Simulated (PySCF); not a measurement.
**Assignment exercise: C₄H₉FO₄Si**

Mapped SMILES: `[CH3:1][O:2][Si:3]([F:4])([O:5][CH3:6])[O:7][C:8]([CH3:9])=[O:10]`. Each H is labelled by its parent atom.

[PySCF: shieldings: GIAO PBE0/pcSseg-1; coordinates at the GFN2-xTB level; no solvent; a single conformation; averaged over atoms made equivalent by symmetry, fast rotation or ring inversion; relativity neglected]

Referencing at the same level of theory: $^{13}$C, $^{1}$H against TMS.

(1) Assign these signals to the numbered atoms. $^{13}$C{$^{1}$H} NMR (computed): δ 174.5 (C), 54.0 (CH3), 24.2 (CH3).

(2) Assign these signals to the numbered atoms. $^{1}$H NMR (400 MHz, computed): δ 4.08 (s, 6H), 2.12 (s, 3H).

Results:

(1) 
```tsv
δ (ppm)	atoms	environment	reason
174.5	C8	carbonyl carbon	–
54.0	C1/C6	methyl carbon bonded to O	pulled downfield by the heteroatom
24.2	C9	methyl carbon α to a carbonyl	α to the electron-withdrawing carbonyl group
```

(2) 
| δ (ppm) | atoms | environment | reason |
| --- | --- | --- | --- |
| 4.08 | H(C1)/H(C6) | hydrogen on a methyl carbon bonded to O | its carbon carries O, an electronegative neighbour |
| 2.12 | H(C9) | hydrogen on a methyl carbon α to a carbonyl | α to C=O |

Splittings by $^{19}$F in the carbon and heteronuclear signals aren't shown, as no couplings were computed. Shifts are as computed. Against solution values, carbons near 30 ppm lie about +3 ppm off and those near 130 ppm about +5 ppm. Of 1211 compounds with measured shifts, 218 miss one by over three times the rms of a fit or turn the order of signals round; such compounds aren't used in these exercises. No couplings were computed; multiplicities are counted from neighbouring protons, with m where these are inequivalent, close in shift, in a saturated or five-membered ring or joined by F or P, and br s for small geminal =CH2 splittings.

Cost: the PBE0/pcSseg-1 NMR shielding run behind this (19 atoms in its input) needed 63 s (wall time) on one thread of Arm Neoverse V1, with a peak memory of 1.1 GiB. The host was shared with other jobs.
